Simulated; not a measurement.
Md LXXXVII, 15 electrons, occupied as [Ne] 3s2 3p3 (the NIST ground configuration).

Calculated with a radial shooting solver on a logarithmic mesh with Libxc functionals: Dirac Kohn-Sham, PBE, spin-unpolarised, spherical densities, finite nucleus; open shells fill j = l - 1/2 first; Fermi nuclear charge, rms radius 5.89 fm (estimated from 0.836 A^(1/3) + 0.57 fm).

Energy parts (hartree):
| part | energy |
|---|---|
| total | -25396.0750 |
| kinetic | 35453.2152 |
| electron-nucleus | -62459.5661 |
| Hartree | 1867.4599 |
| exchange-correlation | -257.1841 |

Orbitals (lengths in bohr, moments of r in powers of bohr):
\begin{tabular}{lrrr}
orbital & occ. & eigenvalue (hartree) & <1/r> \\ \hline
1s1/2 & 2 & -5675.420 & 146.4 \\
2s1/2 & 2 & -1344.334 & 38.27 \\
2p1/2 & 2 & -1316.138 & 38.29 \\
2p3/2 & 4 & -1085.287 & 25.70 \\
3s1/2 & 2 & -537.0204 & 14.73 \\
3p1/2 & 2 & -526.5402 & 14.67 \\
3p3/2 & 1 & -463.4274 & 11.18 \\
3d3/2 & 0 & -450.7681 & 11.02 \\
3d5/2 & 0 & -437.7682 & 10.39 \\
4s1/2 & 0 & -283.5551 & 7.523 \\
\end{tabular}

The highest occupied level is 3p3/2 at -12610.5 eV. The electron density at the nucleus is 1.32e+07 e/bohr^3. For comparison, the ionisation energy in NIST's Atomic Spectra Database is 12680 eV (theoretical). In exact Kohn-Sham theory the highest level is minus the ionisation energy, but local and semilocal functionals leave it too shallow, through self-interaction and a potential that decays too fast; potentials with the right tail come closer. Summed over all electrons, <r^2> = 0.1030 bohr^2, which gives a Langevin (diamagnetic) susceptibility term of -0.0816 x 10^-6 cm^3/mol.

Beside tabulated values, note that spin-unpolarised runs miss the spin-polarisation part of the exchange energy of open shells.

Cost: the run behind this needed 0.05 s of wall time on one thread (processor not recorded).
